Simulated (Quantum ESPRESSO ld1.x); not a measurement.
Task: Md, configuration [Rn] 5f13 6d2 (not the ground configuration). All-electron calculation, Dirac Kohn-Sham, PBEsol, spin-unpolarised, spherical densities, point nucleus; open shells fill j = l - 1/2 first. Program: ld1.x of Quantum ESPRESSO 7.5. Some entries of the table are withheld. Estimate them.

orbital  occ.  eigenvalue (hartree)  <r> (bohr)
1s1/2       2            -5372.6239     0.01177
2s1/2       2            -1040.7783     0.04854
2p1/2       2            -1005.8322     0.03876
2p3/2       4             -779.1987     0.05031
3s1/2       2             -270.1304      0.1271
3p1/2       2                   (1)      0.1188
3p3/2       4                   (2)      0.1395
3d3/2       4                   (3)      0.1196
3d5/2       6                   (4)      0.1255
4s1/2       2              -72.3045      0.2742
4p1/2       2              -65.0490         (5)
4p3/2       4              -50.4575         (6)
4d3/2       4              -39.3118         (7)
4d5/2       6              -36.7429         (8)
4f5/2       6              -22.0496      0.2971
4f7/2       8              -21.3316      0.3024
5s1/2       2              -16.6337      0.5558
5p1/2       2              -13.6336      0.5722
5p3/2       4               -9.8137      0.6546
5d3/2       4               -5.5038      0.7140
5d5/2       6               -4.9426      0.7421
6s1/2       2                   (9)       1.231
6p1/2       2               -1.3752       1.377
6p3/2       4               -0.8063       1.682
5f5/2       6               -0.2330       1.074
5f7/2       7               -0.1546       1.126
6d3/2       2               -0.0329        (10)
6d5/2       0               -0.0214        (11)

Result: 
(1) 3p1/2 eigenvalue (hartree): -254.3824
(2) 3p3/2 eigenvalue (hartree): -200.8868
(3) 3d3/2 eigenvalue (hartree): -177.1705
(4) 3d5/2 eigenvalue (hartree): -166.9953
(5) 4p1/2 <r> (bohr): 0.2712
(6) 4p3/2 <r> (bohr): 0.3104
(7) 4d3/2 <r> (bohr): 0.3038
(8) 4d5/2 <r> (bohr): 0.3149
(9) 6s1/2 eigenvalue (hartree): -2.2617
(10) 6d3/2 <r> (bohr): 4.209
(11) 6d5/2 <r> (bohr): 5.160

The run behind this took 2.4 s on one thread (processor not recorded).
